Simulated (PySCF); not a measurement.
# Dipole moment and polarisability of W(NEt)Me4

W(NEt)Me4, C6H17NW (singlet state).
Structure used (PBE0-D3(BJ)/def2-SVP), in Å, numbered top down from 1:
```xyz
25
C6H17NW angstrom
W      0.0206   -0.0101   -0.6120
N     -0.0850    0.0642    1.1130
C     -0.1563    0.1375    2.5291
C      0.8175   -0.8170    3.2056
H      0.0507    1.1759    2.8458
H     -1.1895   -0.0877    2.8495
H      0.7350   -0.7388    4.3000
H      0.6075   -1.8570    2.9145
H      1.8538   -0.5839    2.9196
C      1.9816    0.3621   -1.3929
H      2.5343   -0.5813   -1.1981
H      2.5496    1.1747   -0.9174
H      1.9724    0.5369   -2.4829
C     -0.2387    2.0880   -1.1594
H      0.6474    2.6550   -0.8312
H     -1.1333    2.5666   -0.7411
H     -0.2993    2.1602   -2.2597
C     -2.0758    0.1767   -1.2220
H     -2.1063    0.2493   -2.3238
H     -2.5896    1.0570   -0.8148
H     -2.6384   -0.7235   -0.9295
C     -0.3405   -1.9808   -1.3589
H      0.6262   -2.4921   -1.1595
H     -0.5281   -2.0040   -2.4458
H     -1.1257   -2.5642   -0.8577
```

Level: CAM-B3LYP/def2-SVPD (PySCF), static field, nuclei fixed, core orbitals frozen in the response. The polarisability tensor in these axes (au):

```
x   130.84   1.18   2.72
y     1.18 131.93  -2.54
z     2.72  -2.54 146.61
```

What are the eigenvalues, a third of the trace, and Δα (Δα² = ½Σ(αi − αj)² over the three pairs)?

Principal values 129.31, 132.66 and 147.41 au; mean 136.46 au = 20.22 Å³ = 22.50 × 10⁻⁴⁰ C²·m²/J; Δα = 16.68 au (12 % of the mean).

What is the dipole moment, and where does it point?

(0.96, -0.87, 1.38) D, 1.89 D in size, pointing from the negative to the positive side. Measured along this direction, the outermost atoms are H19 and H17 at the negative end and H7 at the positive end.

Give the principal axes and the span of the nuclei along them.

Largest value along (0.15, -0.15, 0.98), where the nuclei span 7.05 Å; middle along (0.58, 0.81, 0.03), 5.28 Å; least along (0.80, -0.56, -0.21), 5.10 Å. The response follows the extents in order.

In a dilute gas of rigid molecules at 273 K, how does the orientational term μ²/3kT compare with the electronic polarisability?

In Gaussian units μ²/3kT = 31.59 Å³ against 20.22 Å³, a ratio of 1.56; the Debye molar polarisation (4π/3)N_A(α + μ²/3kT) is 130.7 cm³/mol, leaving out the vibrational part.

Molar refractivity from α?

Lorentz–Lorenz: R = (4π/3)N_A α = 2.5225 cm³/(mol·Å³) × 20.22 Å³ = 51.0 cm³/mol, in the limit of long wavelengths.

In TDDFT the mean static polarisability is Σ f/ω² over all singlet excitations (ω in hartree). How much of it do the 10 lowest give? Their energies (eV) and oscillator strengths: 3.04, 0.0068; 3.36, 0.0077; 4.20, 0.0119; 4.64, 0.0129; 4.89, 0.0206; 4.95, 0.0007; 5.14, 0.0065; 5.24, 0.0011; 5.42, 0.0001; 5.70, 0.0000.

They add up to 2.86 au, 2.1 % of the 136.46 au; the largest single term is 0.64 au, from the state at 4.89 eV. Terms in order: 0.54, 0.50, 0.50, 0.44, 0.64, 0.02, 0.18, 0.03, 0.00, 0.00 au. Higher excitations give the rest. The strengths listed sum to 0.068.

Find the Langevin capture rate constant for NH4+ (18.034 u) meeting this molecule (287.087 u), k = 2.342 × 10⁻⁹ cm³/s × √(α in Å³ / reduced mass in u).

The reduced mass is 16.97 u, so k = 2.56 × 10⁻⁹ cm³/s. The formula leaves out the permanent dipole, which adds to the capture rate.

Isolated species at its PBE0-D3(BJ)/def2-SVP geometry, gas phase. Atoms past krypton carry effective core potentials; spin–orbit coupling is left out.

These values come from a run that also computed excited states. Time: 3.5 min of wall time (with the writing of density and orbital grids); peak memory 1.9 GiB. Hardware: one thread of an Arm Neoverse V1, on a shared host.
